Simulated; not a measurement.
Results of a calculation; reference values are marked as such.
Exchange energies: the exact (Fock) value of the Kohn-Sham orbitals and density-functional approximations, in hartree. Species: No+ [Rn] 5f14 7s1; Zn+ [Ar] 3d10 4s1; Al3+ [Ne]. Code: a radial shooting solver on a logarithmic mesh with Libxc functionals. Model: non-relativistic Kohn-Sham, LDA (Slater exchange, Perdew-Wang correlation), spin-polarised, spherical densities, point nucleus. Every spin shell is full or empty, so the densities are truly spherical. Functionals are evaluated on that one density, not self-consistently.

| functional | No+ | Zn+ | Al3+ |
|---|---|---|---|
| exact | -511.515 | -69.2495 | -17.3661 |
| LDA | -494.37 | -65.331 | -15.872 |
| PBE | -510.06 | -69.192 | -17.257 |
| PBEsol | -503.44 | -67.611 | -16.717 |
| PW91 | -511.93 | -69.496 | -17.329 |
| SOGGA | -503.41 | -67.596 | -16.706 |
| G96 | -514.19 | -69.691 | -17.387 |
| SCAN | -511.64 | -69.577 | -17.427 |
| r2SCAN | -510.46 | -69.403 | -17.391 |
| Tao-Mo | -507.50 | -69.056 | -17.361 |
| MVS | -511.79 | -69.401 | -17.348 |

Time and hardware: 3 timed runs behind this took 0.16 to 0.53 s of wall time each, on one thread (processor not recorded).
